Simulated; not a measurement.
input.yaml

```yaml
crystal:
  periodic: [false, false, false]
  atoms:
    - { symbol: Zr, position_ang: [0.0, 0.0, 0.0] }
    - { symbol: "N", position_ang: [0.0, 0.0, 2.56] }
    - { symbol: H, position_ang: [-0.877, -0.2713, 3.09] }
    - { symbol: H, position_ang: [0.877, 0.2713, 3.09] }
    - { symbol: Cl, position_ang: [2.3764, 0.0, -0.8392] }
    - { symbol: Cl, position_ang: [-1.1869, 2.0563, -0.8392] }
    - { symbol: Cl, position_ang: [-1.1869, -2.0563, -0.8392] }
    - { symbol: P, position_ang: [1.4979, -2.2747, 0.905] }
    - { symbol: H, position_ang: [0.7017, -3.4444, 0.7861] }
    - { symbol: H, position_ang: [2.6682, -2.4171, 0.1133] }
    - { symbol: H, position_ang: [0.7719, -1.1722, 2.2336] }
basis:
  gaussian: { orbitals: def2-SVP }
hamiltonian:
  xc: b3lyp
  dispersion: d4
relax:
  f_tol: 0.15
  max_steps: 25
  restrain:
    - { distance: [0, 7], at: 3.77, k: 30.0 }
    - { distance: [10, 1], at: 2.26, k: 30.0 }
    - { distance: [0, 1], at: 2.21, k: 30.0 }
    - { distance: [10, 7], at: 1.42, k: 30.0 }
```

Run as:

```bash
$ dft run input.yaml --threads 4 --pin off --max-ram 5120MiB --backend cpu --events-out ev --progress --plain --runs-dir out
```

Hardware: 4 threads of Intel(R) Xeon(R) Platinum 8488C (Sapphire Rapids), with other jobs on the host.

**Question.** Roughly how long does this run take, and how much memory?

**Answer.** 28 s, with a peak of 0.49 GiB, for 9 ionic steps.
